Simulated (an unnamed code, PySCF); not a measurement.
Species: barium atom, Ba, net charge 0, singlet state.

Property: electron affinity (to the doublet state of charge -1; a negative value means that the extra electron is unbound and the number depends on the basis; each state is the SCF solution reached for its spin; the UHF <S^2> is 0.99 for the doublet (pure: 0.75); for the doublet the Hartree-Fock reference is unstable and T1 is 0.088; for the singlet the Hartree-Fock reference is unstable and T1 is 0.017), in eV. Cores are frozen in the correlated levels unless marked. Open shells are spin-unrestricted. Spin-orbit coupling is left out. The frozen core is the preceding noble-gas configuration, with the filled d and f shells of earlier blocks. The outer core of K, Ca and their heavier congeners is not correlated, a term that matters for these elements. In def2 rows, elements after Kr have scalar-relativistic effective core potentials. Anions need diffuse functions: def2-D sets add few. 

```csv
level,program,electron affinity (eV)
PBE/def2-TZVPD,unnamed code,0.04
BHLYP/def2-TZVPD,unnamed code,[?]
M06-2X/def2-TZVPD,PySCF,[?]
CAM-B3LYP/def2-TZVPD,unnamed code,-0.14
wB97M-V/def2-TZVPD,unnamed code,-0.28
wB97X-V/def2-TZVPD,unnamed code,-0.13
B2PLYP/def2-TZVPD,unnamed code,-0.18
CCSD/def2-SVPD,unnamed code,0.06
```

Q: Fill in the missing entries.

A: 
- BHLYP/def2-TZVPD, electron affinity (eV): -0.20
- M06-2X/def2-TZVPD, electron affinity (eV): -0.17

The unnamed code is a first-principles code.
